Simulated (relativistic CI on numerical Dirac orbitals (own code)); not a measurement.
## Energy levels of Fl¹³⁺

These numbers are calculated, not measured: Dirac-Coulomb-Breit CI, KLI orbitals optimised for each configuration, QED by a radiative potential, unscaled Slater integrals (own radial code, finite nucleus).

Configuration list (outside the closed core [Xe] 4f14 5d10): 5f14 6s2 6p6 6d, 5f14 6s2 6p6 7s, 5f14 6s2 6p6 6f, 5f14 6s2 6p5 6d2, 5f14 6s2 6p6 7p, 5f14 6s2 6p6 6g, 5f14 6s2 6p6 5g, 5f14 6s2 6p5 6d 6f, 5f14 6s2 6p6 7d, 5f14 6s2 6p6 8s, 5f14 6s 6p6 6d2, 5f13 6s2 6p6 6d2, 5f14 6s2 6p5 6d 7s, 5f13 6s2 6p6 6d 5g. Double excitations out of closed p, d and f shells are left out; levels of such configurations are missing from the list, as are those of other unlisted configurations, and high levels can miss mixing partners.

The lowest level is 5f14 6s2 6p6 6d 2D_3/2, with 100 % of that term; Hund's rules for 5f14 6s2 6p6 6d give 2D with J = 3/2, in agreement.

| No. | Configuration | Term | J | E (eV) | % | Next component (%) | Landé g |
| --- | --- | --- | --- | --- | --- | --- | --- |
| 1 | 5f14 6s2 6p6 6d | 2D | 3/2 | 0.000 | 100 |  | 0.799 |
| 2 | 5f14 6s2 6p6 6d | 2D | 5/2 | 6.568 | 100 |  | 1.200 |
| 3 | 5f14 6s2 6p6 7s | 2S | 1/2 | 29.801 | 100 |  | 2.001 |
| 4 | 5f14 6s2 6p6 7p | 2P° | 1/2 | 46.370 | 98 | 1 5f14 6s2 6p5 6d2 2P° | 0.664 |
| 5 | 6p5 6d2(3F) | 4D° | 3/2 | 54.883 | 47 | 23 4F° | 1.002 |
| 6 | 6p5 6d2(3F) | 4D° | 1/2 | 54.932 | 87 | 11 2P° | 0.108 |
| 7 | 6p5 6d2(3F) | 4F° | 5/2 | 56.251 | 37 | 22 2D° | 1.035 |
| 8 | 6p5 6d2(3F) | 4G° | 7/2 | 57.163 | 32 | 32 2G° | 1.028 |
| 9 | 6p5 6d2(3P) | 4P° | 3/2 | 59.736 | 29 | 25 2P° | 1.378 |
| 10 | 6p5 6d2(3F) | 4D° | 5/2 | 60.513 | 44 | 24 4P° | 1.292 |
| 11 | 6p5 6d2(3P) | 4D° | 7/2 | 61.876 | 41 | 36 4F° | 1.278 |
| 12 | 6p5 6d2(3F) | 4G° | 9/2 | 62.013 | 69 | 16 2G° | 1.183 |
| 13 | 6p5 6d2(3F) | 4D° | 3/2 | 62.666 | 39 | 38 2D° | 1.076 |
| 14 | 6p5 6d2(3P) | 4P° | 5/2 | 62.800 | 39 | 37 2F° | 1.211 |
| 15 | 6p5 6d2(1G) | 2H° | 11/2 | 63.531 | 55 | 45 4G° | 1.171 |
| 16 | 6p5 6d2(3F) | 2G° | 7/2 | 63.790 | 46 | 30 2F° | 1.054 |
| 17 | 6p5 6d2(3P) | 4P° | 1/2 | 64.570 | 30 | 30 2S° | 1.604 |
| 18 | 5f14 6s2 6p6 6f | 2F° | 5/2 | 64.901 | 42 | 28 5f14 6s2 6p5 6d2 2F° | 0.934 |
| 19 | 6p5 6d2(1D) | 2F° | 7/2 | 65.411 | 35 | 31 4D° | 1.171 |
| 20 | 6p5 6d2(3P) | 4D° | 5/2 | 65.940 | 37 | 30 2D° | 1.170 |
| 21 | 6p5 6d2(3P) | 2D° | 3/2 | 66.098 | 34 | 30 4S° | 1.372 |
| 22 | 5f14 6s2 6p6 7p | 2P° | 3/2 | 66.248 | 98 | 1 5f14 6s2 6p5 6d 7s 2P° | 1.334 |
| 23 | 6p5 6d2(1G) | 2G° | 9/2 | 66.481 | 57 | 26 4F° | 1.140 |
| 24 | 5f14 6s2 6p6 6f | 2F° | 7/2 | 67.621 | 57 | 20 5f14 6s2 6p5 6d2 4D° | 1.191 |
| 25 | 6p5 6d2(3F) | 4G° | 11/2 | 68.875 | 55 | 45 2H° | 1.191 |
| 26 | 6p5 6d2(1D) | 2D° | 5/2 | 69.458 | 54 | 18 4P° | 1.214 |
| 27 | 6p5 6d2(3P) | 2D° | 3/2 | 70.056 | 48 | 23 4F° | 0.866 |
| 28 | 6p5 6d2(1G) | 2G° | 9/2 | 70.650 | 51 | 35 4F° | 1.161 |
| 29 | 6p5 6d2(1D) | 2P° | 1/2 | 71.299 | 66 | 14 2S° | 1.074 |
| 30 | 6p5 6d2(1D) | 2F° | 7/2 | 71.858 | 44 | 30 4D° | 1.218 |
| 31 | 6p5 6d2(3P) | 2P° | 1/2 | 72.998 | 63 | 18 2S° | 0.797 |
| 32 | 6p5 6d2(1G) | 2F° | 5/2 | 74.364 | 47 | 39 5f14 6s2 6p6 6f 2F° | 0.863 |
| 33 | 6p5 6d2(1S) | 2P° | 3/2 | 75.521 | 60 | 22 2D° | 1.274 |
| 34 | 6p5 6d2(3F) | 2F° | 7/2 | 76.516 | 34 | 28 2G° | 1.118 |
| 35 | 6p5 6d2(3P) | 2P° | 3/2 | 78.150 | 55 | 12 4S° | 1.334 |
| 36 | 6p5 6d2(3F) | 2D° | 5/2 | 78.258 | 58 | 14 4D° | 1.177 |
| 37 | 5f14 6s2 6p6 5g | 2G | 7/2 | 83.308 | 99 | 1 5f14 6s2 6p5 6d 6f 2G | 0.888 |
| 38 | 5f14 6s2 6p6 5g | 2G | 9/2 | 83.460 | 99 |  | 1.110 |
| 39 | 5f14 6s2 6p5 6d 7s | 4P° | 1/2 | 83.931 | 90 | 5 4D° | 2.448 |
| 40 | 5f14 6s2 6p5 6d 7s | 4P° | 3/2 | 85.666 | 65 | 26 4D° | 1.529 |
| 41 | 5f14 6s2 6p5 6d 7s | 4D° | 5/2 | 87.075 | 36 | 33 4F° | 1.189 |
| 42 | 5f14 6s2 6p5 6d 7s | 4F° | 7/2 | 87.139 | 52 | 37 2F° | 1.221 |
| 43 | 5f14 6s2 6p5 6d 7s | 2P° | 1/2 | 87.532 | 72 | 24 4D° | 0.522 |
| 44 | 5f14 6s2 6p5 6d 7s | 2D° | 3/2 | 88.525 | 52 | 19 4F° | 0.865 |
| 45 | 5f14 6s2 6p5 6d 7s | 2F° | 5/2 | 88.636 | 54 | 15 2D° | 1.055 |
| 46 | 5f14 6s2 6p6 7d | 2D | 3/2 | 90.716 | 100 |  | 0.799 |
| 47 | 5f14 6s2 6p5 6d 7s | 4F° | 9/2 | 91.745 | 100 |  | 1.333 |
| 48 | 5f14 6s2 6p5 6d 7s | 2D° | 5/2 | 93.463 | 54 | 36 4P° | 1.322 |
| 49 | 5f14 6s2 6p6 7d | 2D | 5/2 | 93.606 | 100 |  | 1.200 |
| 50 | 5f14 6s2 6p5 6d 7s | 2F° | 7/2 | 94.390 | 80 | 16 4F° | 1.163 |
| 51 | 5f14 6s2 6p5 6d 7s | 2D° | 3/2 | 94.659 | 48 | 41 2P° | 1.049 |
| 52 | 5f14 6s2 6p5 6d 7s | 4D° | 7/2 | 95.008 | 64 | 34 2F° | 1.327 |
| 53 | 5f14 6s2 6p5 6d 7s | 2D° | 5/2 | 96.866 | 59 | 28 2F° | 1.119 |
| 54 | 5f13 6d2(1D) | 2F° | 7/2 | 97.959 | 32 | 29 4F° | 1.112 |
| 55 | 5f13 6d2(3F) | 4D° | 5/2 | 98.296 | 32 | 25 4F° | 1.192 |
| 56 | 5f13 6d2(3F) | 4P° | 3/2 | 98.517 | 34 | 26 4D° | 1.452 |
| 57 | 5f13 6d2(3F) | 2I° | 11/2 | 98.724 | 40 | 28 4I° | 0.995 |
| 58 | 5f13 6d2(1D) | 2G° | 9/2 | 98.878 | 27 | 27 4H° | 1.026 |
| 59 | 5f14 6s2 6p6 8s | 2S | 1/2 | 100.583 | 100 |  | 2.002 |
| 60 | 5f13 6d2(1S) | 2F° | 7/2 | 102.428 | 26 | 25 4F° | 1.134 |
| 61 | 5f14 6s2 6p5 6d 7s | 2P° | 1/2 | 102.991 | 60 | 26 4D° | 0.601 |
| 62 | 5f14 6s2 6p5 6d 7s | 2P° | 3/2 | 103.012 | 52 | 16 2D° | 1.269 |
| 63 | 5f13 6d2(3P) | 4F° | 9/2 | 104.219 | 68 | 22 4G° | 1.264 |
| 64 | 5f13 6d2(3F) | 4P° | 1/2 | 104.541 | 40 | 36 4D° | 1.287 |
| 65 | 5f13 6d2(3F) | 4D° | 7/2 | 104.645 | 33 | 26 2G° | 1.114 |
| 66 | 5f13 6d2(3F) | 4I° | 13/2 | 104.696 | 64 | 23 2I° | 1.114 |
| 67 | 5f13 6d2(3F) | 4P° | 5/2 | 104.708 | 29 | 20 4G° | 1.126 |
| 68 | 5f13 6d2(3F) | 4S° | 3/2 | 104.868 | 24 | 23 4F° | 1.202 |
| 69 | 5f13 6d2(3F) | 4H° | 11/2 | 105.123 | 52 | 24 4G° | 1.132 |
| 70 | 5f13 6d2(1G) | 2P° | 1/2 | 105.471 | 51 | 27 2S° | 0.908 |

Energies count from the lowest computed level; ° marks odd parity. Percentages are summed over parent terms; the parents shown are those of the largest component, closed shells are left out there.

The mean weight of the leading LS term, summed over parents, in these 70 levels is 57 %, and that of the leading jj configuration (from the same eigenvectors) 91 %, so jj coupling describes them better and the LS labels are nominal.

At this charge transitions that keep the count of f electrons are usually good to a few per cent. Terms inside the open d or f shell come out 10 to 20 % too wide with unscaled integrals. Levels and lines within the n = 5 or 6 shells can be off by up to 10 % or somewhat more, and those that change n by about 2 %, since core polarisation is missing. Levels that differ in their count of f electrons can be misplaced by several ten thousand cm⁻¹, since the correlation energy of f electrons is missing or only estimated; rates across such gaps can be off by orders of magnitude.

LS names give the leading component of a level, which can be under half, so a name can repeat, a term be missing and a line seem to break the LS rules.

The run behind this took 3.1 s of wall time on one thread of Arm Neoverse N1. The host was shared with other jobs.
